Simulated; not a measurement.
**Question.** Name a neutral molecule of B, C, O, Si and H with size of the dipole moment (ωB97M-V/def2-TZVPP) between 0.55 and 0.85 D and LUMO energy (PBE0/def2-TZVPP) between -1.00 and -0.70 eV (PBE0-D4/def2-TZVP geometry).

**Answer.** `BOC(=C)[SiH3]` (0.81 D, -0.96 eV); `CC1[SiH2]B1O` (0.84 D, -0.82 eV); `CB(O)[SiH2][SiH3]` (0.68 D, -0.88 eV). Other molecules can fit too; these were computed, each in one conformer that needn't be the lowest.

Wall times of runs on species here: PBE0-D4/def2-TZVP relaxation (3 runs), 23 to 33 s each. They ran on 4 threads of various AMD EPYC, Arm Neoverse and Intel Xeon processors. Shared hosts; development build.
